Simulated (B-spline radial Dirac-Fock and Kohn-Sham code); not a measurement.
# Bk⁴⁺: scattering cross sections and density moments

System: Bk⁴⁺, [Rn] 5f7.

Input of the calculation (task.json; shells as n, l, electrons):

```json
{"items": [{
  "Z": 97,
  "q": 4,
  "cfg": [[1, 0, 2], [2, 0, 2], [2, 1, 6], [3, 0, 2], [3, 1, 6], [3, 2, 10], [4, 0, 2], [4, 1, 6], [4, 2, 10], [4, 3, 14], [5, 0, 2], [5, 1, 6], [5, 2, 10], [5, 3, 7], [6, 0, 2], [6, 1, 6]],
  "A": 247,
  "rrms": 5.8153,
  "do": ["scatter"],
  "s": [0.0, 0.05, 0.06, 0.08, 0.1, 0.12, 0.15, 0.19, 0.24, 0.3, 0.37, 0.46, 0.58, 0.73, 0.91, 1.14, 1.42, 1.78, 2.22, 2.78, 3.48, 4.35, 5.45],
  "pz": [0, 0.1, 0.2, 0.3, 0.4, 0.5, 0.6, 0.8, 1.0, 1.2, 1.4, 1.6, 1.8, 2.0, 2.5, 3.0, 4.0, 5.0, 7.0, 10.0, 15.0, 20.0, 30.0, 40.0, 60.0, 100.0],
  "hv_scatter": [5000, 8047.8, 17479.3, 30000, 50000, 200000, 500000, 1000000]
}]}
```

Launch: `python xray_run.py task.json out`

Model: configuration-average Dirac-Fock orbitals. Program: a B-spline atomic structure program.

- Sum of ⟨r⟩: 46.03 bohr
- Sum of ⟨r²⟩: 45.72 bohr²
- Sum of ⟨1/r⟩: 866.00 per bohr
- Langevin diamagnetic susceptibility: -36.2 × 10⁻⁶ cm³/mol
- Lamb shielding (α²/3)Σ⟨1/r⟩: 15370 ppm

Coherent scattering is the Thomson cross section weighted by f₀², without anomalous dispersion; incoherent scattering is Klein-Nishina weighted by S. The Lamb formula is the non-relativistic shielding expression. Electron correlation is left out.

| hν (keV) | coherent (b) | incoherent (b) | incoherent per electron (b) |
| --- | --- | --- | --- |
| 5 | 3901 | 8.146 | 0.0876 |
| 8.0478 | 2883 | 12.92 | 0.139 |
| 17.4793 | 1409 | 22.97 | 0.247 |
| 30 | 714.4 | 29.84 | 0.321 |
| 50 | 347.6 | 35.03 | 0.377 |
| 200 | 34.69 | 34.37 | 0.370 |
| 500 | 6.504 | 26.03 | 0.280 |
| 1000 | 1.731 | 19.38 | 0.208 |

Incoherent scattering overtakes coherent scattering between 200 and 500 keV.
